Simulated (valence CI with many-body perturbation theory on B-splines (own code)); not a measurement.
The numbers below are computed, except where a source is named.
## Rf33+: magnetic and hyperfine properties of the levels

Level of theory: valence CI with perturbative core correlation (CI+MBPT): three valence electrons over a frozen Dirac-Fock core [Xe] 4f14, a basis of 7 s, 7 p, 8 d, 6 f, 4 g, 1 h functions for each j, with the one-electron correlation potential Σ1 (screened to all orders), the two-electron term Σ2, the three-electron term Σ3, Breit, model QED; selected single and double excitations, second order for the rest, scaled by the run's own slope (own B-spline code, finite nucleus).

The last digits are not significant, and no measured levels were compared; by estimate large intervals hold to a few tenths of a per cent, small ones and those within an open d or f shell to about a per cent. The list stops below the first excitations out of the core.

A/g_I is the dipole constant over the nuclear g factor μ/I (μ in nuclear magnetons, uniformly magnetised nucleus), B/Q the quadrupole constant per barn. Both hold the static response of the core; the bare values leave it out. Large factors of s and p1/2 electrons are usually good to 5 to 10 %; those of open d and f shells near neutrality can be off by tens of per cent, and small factors of p3/2, d and f electrons come from cancelling terms and can be off by a factor of two or in sign, in half-filled shells by more. B is blank for J = 1/2, where it vanishes, and for nearly pure S terms. Energies count from the lowest level.

Levels are named by their leading jj configuration (3d3/2^4 stands for four electrons in 3d with j = 3/2), which in mixed levels can hold well under half, so a name can repeat and another be missing. Letters in brackets count levels of one name in rising energy.

```csv
Level,E (eV),g,A/g_I (MHz),A/g_I bare,B/Q (MHz/b),B/Q bare
(5d3/2^3) J=3/2,0.000,0.741,27300,26100,-20900,-19300
(5d3/2^2 5d5/2) J=5/2 [a],22.716,1.061,13500,14500,-11500,-10800
(5d3/2^2 5d5/2) J=3/2,24.235,1.171,9570,11400,-2880,-2610
(5d3/2^2 5d5/2) J=7/2,25.759,1.040,15100,16000,8060,7100
(5d3/2^2 5d5/2) J=9/2,25.787,1.034,15600,16600,20800,18600
(5d3/2^2 5d5/2) J=1/2,25.791,1.805,-18900,-13000,,
(5d3/2^2 5d5/2) J=5/2 [b],32.291,1.227,7260,9550,33600,30500
(5d3/2 5d5/2^2) J=7/2 [a],47.988,1.135,9880,11200,-4050,-3840
(5d3/2 5d5/2^2) J=9/2,49.492,1.137,10600,12200,4140,3360
(5d3/2 5d5/2^2) J=3/2 [a],50.568,1.111,12400,13900,-18900,-17200
(5d3/2 5d5/2^2) J=1/2,51.398,1.526,-9940,-6560,,
(5d3/2 5d5/2^2) J=5/2 [a],51.580,1.322,561,2930,22000,20000
(5d3/2 5d5/2^2) J=11/2,52.196,1.088,12700,13900,40200,36700
(5d3/2 5d5/2^2) J=5/2 [b],54.315,1.085,13700,15100,-8040,-7340
(5d3/2 5d5/2^2) J=7/2 [b],54.408,1.086,13200,14500,8740,8240
(5d3/2 5d5/2^2) J=3/2 [b],59.950,0.868,23900,24000,26800,24600
(5d5/2^3) J=9/2,74.713,1.173,8020,9590,2010,1880
(5d5/2^3) J=3/2,78.184,1.159,8400,9830,959,889
(5d5/2^3) J=5/2,81.090,1.176,8010,9610,1800,1690
```

Timing: the calculation behind this took 47 s of wall time on one thread of Intel Xeon at 2.3 GHz. The host was shared with other jobs, which can slow a run.
